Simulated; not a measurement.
Reactions of CH5NO2Si (`NC1O[SiH2]O1`).

Program: an electronic-structure code. Geometries: PBE0-D4/def2-TZVP. ΔE: electronic, gas phase. CCSD(T)/CBS is the MP2 limit (def2-TZVPP, def2-QZVPP) plus CCSD(T) − MP2 in def2-TZVPP, frozen cores. This one scheme is used for every species, atoms too. DFT in def2-TZVPP. Open shells (•) are unrestricted, without spin–orbit coupling. Spin–orbit coupling would lower the free atoms: a little for C, O, Si. Each species was taken in one conformer, which may not be the lowest.

```
                                    reaction  CCSD(T)/CBS(def2) (eV)
`NC1O[SiH2]O1` + HCl → `ClC1O[SiH2]O1` + NH₃                    0.23
`NC1O[SiH2]O1` → C• + 5 H• + N• + 2 O• + Si•                       ?
              `NC1O[SiH2]O1` → `O=CN[SiH2]O`                   -0.94
   `NC1O[SiH2]O1` + H₂ → `C1O[SiH2]O1` + NH₃                   -0.39
```

Fill in the missing values. (An estimate is asked.)

The calculation gave: `NC1O[SiH2]O1` → C• + 5 H• + N• + 2 O• + Si•: +39.64 eV.

Largest T1 diagnostic: 0.015, for `O=CN[SiH2]O`.

Wall times of runs on species here: MP2/def2-QZVPP single point (4 runs), 13 to 35 s each. They ran on 2 to 4 threads of various Arm Neoverse processors. Shared hosts; development build.
